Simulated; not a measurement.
Values are calculated unless marked as measured or tabulated.
Fr II, configuration [Rn].

Code: a radial shooting solver on a logarithmic mesh with Libxc functionals. Model: Dirac Kohn-Sham, PBEsol, spin-unpolarised, spherical densities, point nucleus; speed of light set to 274.072 atomic units (2 times the physical value, a model run).

Energy parts (Ry):
| part | energy |
|---|---|
| total | -45725.3821 |
| kinetic | 47344.6828 |
| electron-nucleus | -110082.4282 |
| Hartree | 17812.2658 |
| exchange-correlation | -799.9025 |

Orbitals (lengths in bohr, moments of r in powers of bohr):
\begin{tabular}{lrrrrr}
orbital & occ. & eigenvalue (Ry) & <1/r> & <r^2> & <r> \\ \hline
1s1/2 & 2 & -6748.935 & 91.10 & 0.0003804 & 0.01680 \\
2s1/2 & 2 & -1171.909 & 21.80 & 0.005817 & 0.07028 \\
2p1/2 & 2 & -1130.724 & 21.83 & 0.004231 & 0.05889 \\
2p3/2 & 4 & -1088.000 & 20.70 & 0.004521 & 0.06108 \\
3s1/2 & 2 & -288.4356 & 8.413 & 0.03587 & 0.1773 \\
3p1/2 & 2 & -268.7978 & 8.365 & 0.03273 & 0.1681 \\
3p3/2 & 4 & -259.2378 & 8.067 & 0.03422 & 0.1720 \\
3d3/2 & 4 & -223.6158 & 8.002 & 0.02600 & 0.1493 \\
3d5/2 & 6 & -221.1387 & 7.917 & 0.02642 & 0.1505 \\
4s1/2 & 2 & -69.21868 & 3.724 & 0.1660 & 0.3840 \\
4p1/2 & 2 & -60.40403 & 3.639 & 0.1677 & 0.3845 \\
4p3/2 & 4 & -58.01369 & 3.533 & 0.1746 & 0.3925 \\
4d3/2 & 4 & -42.12088 & 3.365 & 0.1769 & 0.3921 \\
4d5/2 & 6 & -41.56467 & 3.336 & 0.1792 & 0.3947 \\
4f5/2 & 6 & -20.00218 & 3.060 & 0.1798 & 0.3907 \\
4f7/2 & 8 & -19.85510 & 3.048 & 0.1811 & 0.3921 \\
5s1/2 & 2 & -14.02203 & 1.656 & 0.7498 & 0.8192 \\
5p1/2 & 2 & -10.80701 & 1.556 & 0.8363 & 0.8631 \\
5p3/2 & 4 & -10.29305 & 1.516 & 0.8726 & 0.8816 \\
5d3/2 & 4 & -5.01723 & 1.288 & 1.186 & 1.020 \\
5d5/2 & 6 & -4.92551 & 1.277 & 1.204 & 1.028 \\
6s1/2 & 2 & -2.11210 & 0.6657 & 4.173 & 1.931 \\
6p1/2 & 2 & -1.32402 & 0.5706 & 5.632 & 2.234 \\
6p3/2 & 4 & -1.25667 & 0.5543 & 5.938 & 2.294 \\
\end{tabular}

The highest occupied level is 6p3/2 at -17.098 eV. The density falls to 0.001 e/bohr^3 at r = 4.25 bohr.

Timing: the calculation behind this needed 0.19 s of wall time on one thread (processor not recorded).
